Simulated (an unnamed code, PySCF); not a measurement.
Gas-phase reaction R1 → P1, each structure at its B3LYP-D3(BJ)/def2-TZVP stationary point, reached from a drawn start; harmonic modes at that level show minima.
R1, Ge2H8O2 (SMILES O.[GeH3][O][GeH3]) (charge 0, multiplicity 1, Z-matrix in Å and degrees):
```
O
Ge 1 1.7960
Ge 1 1.7960 2 127.12
H 3 1.5320 1 105.11 2 -178.37
H 2 1.5320 1 105.11 3 178.64
H 3 1.5390 4 112.21 1 117.97
H 2 1.5390 5 112.20 1 -117.97
H 2 1.5406 5 112.00 7 -125.00
H 3 1.5406 4 112.00 6 125.00
H 1 1.8696 2 111.57 5 -39.16
O 10 0.9726 1 172.54 2 -75.51
H 11 0.9617 10 105.51 1 -178.56
```
P1, Ge2H8O2 (SMILES [OH][GeH3].[OH][GeH3]) (charge 0, multiplicity 1):
```xyz
12

Ge    -1.79132    -0.70742     1.02677
H     -2.54753    -1.96006     1.50609
H     -1.87346    -0.52335    -0.48816
H     -2.25498     0.53693     1.80081
O     -0.02428    -0.97077     1.32730
H      0.18118    -1.18849     2.24180
Ge     1.52070     0.83320    -1.64628
H      1.69072     2.16319    -2.39332
H      0.45404    -0.04852    -2.33243
H      2.85646     0.06303    -1.57987
O      0.97808     1.29206    -0.00801
H      0.81049     0.51000     0.54531
```

P less R. No zero-point or thermal terms; no spin–orbit coupling. One arrangement of each flexible species, with no search for the lowest. No counterpoise correction.

Correlated levels freeze the cores. In cc and def2 sets filled d and f shells under p-block atoms count as core.

Codes used: unnamed code; PySCF for the D3/D4 terms. No computed number here is a measurement.

Total energies in hartree:

| structure | PBE/def2-TZVPPD | B3LYP-D3(BJ)/def2-TZVPPD | CCSD(T)/aug-cc-pVTZ |
|---|---|---|---|
| R1 | -4308.555094 | -4309.482937 | -4306.139809 |
| P1 | -4308.552857 | -4309.479333 | -4306.135554 |

Question: Work out the reaction energy at each level in meV (1 hartree = 27211.38625 meV), and say how far PBE/def2-TZVPPD lies from CCSD(T)/aug-cc-pVTZ.

Answer: 
- PBE/def2-TZVPPD: (-4308.552857) − (-4308.555094) = 0.002237 hartree = 60.9 meV
- B3LYP-D3(BJ)/def2-TZVPPD: (-4309.479333) − (-4309.482937) = 0.003604 hartree = 98.1 meV
- CCSD(T)/aug-cc-pVTZ: (-4306.135554) − (-4306.139809) = 0.004255 hartree = 115.8 meV
PBE/def2-TZVPPD less CCSD(T)/aug-cc-pVTZ: -54.9 meV. CCSD(T)/aug-cc-pVTZ is the level counted from, the highest shown, and no exact or measured value.
